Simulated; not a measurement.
Consider the cleavage of the Si–Si bond: `[SiH3][SiH2][SiH]1[CH2][AlH]1` + `[SiH3][NH][AlH][Cl]` → `[SiH3][N]([SiH3])[AlH][Cl]` + `[SiH3][SiH]1[CH2][AlH]1`.

Program: an electronic-structure code. Geometries: PBE0-D4/def2-TZVP. ΔE: electronic, gas phase. CCSD(T)/CBS adds triple-zeta CCSD(T) − MP2 to the extrapolated MP2 energy (def2 sets, frozen cores). Functionals use def2-TZVPP. One conformer a species, not always the lowest.

| level | ΔE (eV) |
| --- | --- |
| PBE-D4 | -0.29 |
| r2SCAN | -0.40 |
| HF/def2-TZVPP | -0.57 |
| MP2/def2-TZVPP | -0.56 |

**Question.** What does CCSD(T)/CBS give? (Estimate.)

**Answer.** The program gave: -0.49 eV. The listed levels differ from it by 0.20, 0.09, -0.08, -0.07 eV.

Largest T1 diagnostic among the species: 0.014.

The D4 term adds −0.07 eV with B3LYP and −0.03 eV with PBE0; it sums over pairs of atoms, weighted by their polarisabilities, and B3LYP, whose exchange is more repulsive, gets the larger term. From PBE to PBE0 (25 % exact exchange), in def2-TZVPP and without D4, ΔE moves by −0.07 eV.

B3LYP here is the variant with VWN-RPA as its local correlation; programs differ in this.

CCSD(T)/CBS has its own doubt, a few kJ/mol and more with outer-core shells, so smaller differences from it don't rank the levels.

Wall times of runs on species here: CCSD(T)/def2-TZVPP single point (4 runs), 13 s to 10 min each. They ran on 2 to 4 threads of various AMD EPYC and Arm Neoverse processors, plus one NVIDIA H100 GPU for one of the runs. Shared hosts and GPUs; development build.
